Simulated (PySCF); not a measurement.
Ground-state electric properties of a mixed set of molecules.

All values: CAM-B3LYP/def2-SVPD (PySCF) at GFN2-xTB geometries, gas phase, one conformer each. Core orbitals are frozen in the response; Δα² is half the sum of the squared differences of the principal polarisabilities.

Question: Rank by dipole moment, lowest first.
A. `[N:1]#[C:2][C:3]([F:4])([F:5])[SiH2:6][SiH2:7][NH2:8]` with C2–C3–Si6–Si7 72°, C3–Si6–Si7–N8 -173°, Si6–Si7–N8–H -166° and 55°
B. `[F:1][C@@H:2]1[CH2:3][CH2:4][C@H:5]([O:6][SiH3:7])[O:8]1` with C4–C5–O6–Si7 -159°, F1–C2–C3–C4 -119°, C2–C3–C4–C5 19°, C3–C4–C5–O6 89°, C4–C5–O8–C2 35°
C. `[CH2:1]=[CH:2][Si@@H:3]([Cl:4])/[C:5]([F:6])=[CH:7]\[SiH3:8]` with C1–C2–Si3–Cl4 -1°, C2–Si3–C5–F6 -8°
D. `[CH2:1]=[C:2]([F:3])[C@@H:4]1[SiH2:5][CH2:6][Si@@H:7]1[Cl:8]` with C1–C2–C4–Si5 -138°
E. `[F:1][C@@H:2]([Cl:3])[C@H:4]1[CH:5]=[CH:6][SiH2:7][SiH2:8]1` with F1–C2–C4–C5 -64°, C2–C4–C5–C6 105°, C5–C6–Si7–Si8 8°, C6–Si7–Si8–C4 -12°, C2–C4–Si8–Si7 -105°
F. `[F:1][C@@H:2]([Cl:3])[C@@H:4]1[CH:5]=[CH:6][SiH2:7][SiH2:8]1` with F1–C2–C4–C5 -57°, C2–C4–C5–C6 -109°, C5–C6–Si7–Si8 -6°, C6–Si7–Si8–C4 10°, C2–C4–Si8–Si7 108°

Answer: C (0.97 D), F (1.75 D), E (1.96 D), B (2.37 D), D (2.53 D), A (4.37 D).

Question: Rank by HOMO–LUMO gap, lowest first.
A. `F[C@@H](Cl)[C@@H]1C=C[SiH2][SiH2]1`
B. `[Si@H]1([C@@H]([SiH2]C1)C(=C)F)Cl`
C. `C=C[Si@@H](Cl)/C(F)=C\[SiH3]`
D. `C1C[C@@H](F)O[C@H]1O[SiH3]`

Answer: B (8.76 eV), C (9.03 eV), A (9.62 eV), D (10.91 eV).

All values together:

```tsv
SMILES	formula	μ (D)	HOMO (eV)	LUMO (eV)	α (Å³)	Δα (Å³)	electrons	α per electron (Å³)
F[C@@H]1CC[C@H](O[SiH3])O1	C4H9FO2Si	2.37	-9.80	1.11	11.47	1.92	72	0.159
C=C[Si@@H](Cl)/C(F)=C\[SiH3]	C4H8ClFSi2	0.97	-9.19	-0.16	16.74	7.81	86	0.195
F[C@@H](Cl)[C@@H]1C=C[SiH2][SiH2]1	C4H8ClFSi2	1.75	-9.16	0.46	16.36	3.31	86	0.190
F[C@@H](Cl)[C@H]1C=C[SiH2][SiH2]1	C4H8ClFSi2	1.96	-9.21	0.47	16.80	6.05	86	0.195
C=C(F)[C@@H]1[SiH2]C[Si@@H]1Cl	C4H8ClFSi2	2.53	-8.15	0.62	16.45	4.25	86	0.191
FCC[SiH2]C#C[SiH2]Cl	C4H8ClFSi2	1.52	-9.65	-0.01	16.78	6.92	86	0.195
N#CC(F)(F)[SiH2][SiH2]N	C2H6F2N2Si2	4.37	-9.31	-0.25	13.44	2.61	78	0.172
```

Conformers: `[F:1][C@@H:2]1[CH2:3][CH2:4][C@H:5]([O:6][SiH3:7])[O:8]1` with C4–C5–O6–Si7 -159°, F1–C2–C3–C4 -119°, C2–C3–C4–C5 19°, C3–C4–C5–O6 89°, C4–C5–O8–C2 35°; `[CH2:1]=[CH:2][Si@@H:3]([Cl:4])/[C:5]([F:6])=[CH:7]\[SiH3:8]` with C1–C2–Si3–Cl4 -1°, C2–Si3–C5–F6 -8°; `[F:1][C@@H:2]([Cl:3])[C@@H:4]1[CH:5]=[CH:6][SiH2:7][SiH2:8]1` with F1–C2–C4–C5 -57°, C2–C4–C5–C6 -109°, C5–C6–Si7–Si8 -6°, C6–Si7–Si8–C4 10°, C2–C4–Si8–Si7 108°; `[F:1][C@@H:2]([Cl:3])[C@H:4]1[CH:5]=[CH:6][SiH2:7][SiH2:8]1` with F1–C2–C4–C5 -64°, C2–C4–C5–C6 105°, C5–C6–Si7–Si8 8°, C6–Si7–Si8–C4 -12°, C2–C4–Si8–Si7 -105°; `[CH2:1]=[C:2]([F:3])[C@@H:4]1[SiH2:5][CH2:6][Si@@H:7]1[Cl:8]` with C1–C2–C4–Si5 -138°; `[F:1][CH2:2][CH2:3][SiH2:4][C:5]#[C:6][SiH2:7][Cl:8]` with F1–C2–C3–Si4 -60°, C2–C3–Si4–C5 -61°; `[N:1]#[C:2][C:3]([F:4])([F:5])[SiH2:6][SiH2:7][NH2:8]` with C2–C3–Si6–Si7 72°, C3–Si6–Si7–N8 -173°, Si6–Si7–N8–H -166° and 55°.

Question: How closely does the mean polarisability follow the number of electrons in this set?

Answer: The correlation coefficient is 1.00; α per electron runs from 0.159 to 0.195 Å³.

Cost: 7 timed runs behind this (TDDFT CAM-B3LYP/def2-SVPD; inputs of 14 to 17 atoms) took 66 s to 2.2 min of wall time each (median 82 s), on one thread of various Arm Neoverse processors. The hosts were shared with other jobs.
